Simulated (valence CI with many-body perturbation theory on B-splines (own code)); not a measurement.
The numbers below are computed, except where a source is named.
Sensitivity of CI+MBPT for Mt LXXVIII

Level of theory: configuration interaction combined with many-body perturbation theory (CI+MBPT): four valence electrons over a frozen Dirac-Fock core [Ar] 3d10, a basis of 6 s, 6 p, 5 d, 3 f, 1 g functions for each j, with the one-electron correlation potential Σ1 (screened to all orders), the two-electron term Σ2, the three-electron term Σ3, Breit, model QED; selected single and double excitations, second order for the rest, scaled by the run's own slope (own B-spline code, finite nucleus).

No measured spectrum was set against this ion. As an estimate, large intervals hold to a few tenths of a per cent, small ones and those within an open d or f shell to about a per cent.

The reference run has the lowest level (4s^2 4p1/2^2) J=0 and an ionisation energy of 7037.59 eV. Its largest variational space holds 10000 state functions.

Levels are named by their leading jj configuration (3d3/2^4 stands for four electrons in 3d with j = 3/2), which in mixed levels can hold well under half, so a name can repeat and another be missing.

```tsv
Level	Reference (cm⁻¹)	Shift (cm⁻¹)
(4s^2 4p1/2 4p3/2) J=1	6491790	+71454
(4s^2 4p1/2 4p3/2) J=2	6546270	+73068
(4s 4p1/2^2 4p3/2) J=2	8118750	+27413
(4s 4p1/2^2 4p3/2) J=1	8309610	+28338
(4s^2 4p1/2 4d3/2) J=2	8773210	+75481
(4s^2 4p1/2 4d3/2) J=1	9049110	+72113
(4s^2 4p1/2 4d5/2) J=2	10117200	+91823
(4s^2 4p1/2 4d5/2) J=3	10136700	+94658
(4s 4p1/2^2 4d3/2) J=1	10418100	+27002
(4s 4p1/2^2 4d3/2) J=2	10477700	+28833
(4s 4p1/2^2 4d5/2) J=3	11726000	+48924
(4s 4p1/2^2 4d5/2) J=2	11839000	+46535
```

The ionisation energy moves by +15.50 eV.

Task: Which of these changes was made?
A. scale of Σ2 1 → -1
B. size limit of the variational space 10000 → 1500; second order for the rest on → off; scale of Σ1 1 → 0; scale of Σ2 1 → 0; three-electron term on → off
C. correlating orbitals by l 3 3 3 2 1 → 2 4 4 1 3; QED terms on → off
D. Breit term on → off

Result: D. Breit term on → off.

Run times: 4 timed runs behind this needed 18 to 23 s of wall time each, on one thread of Arm Neoverse V2. The hosts were shared with other jobs.
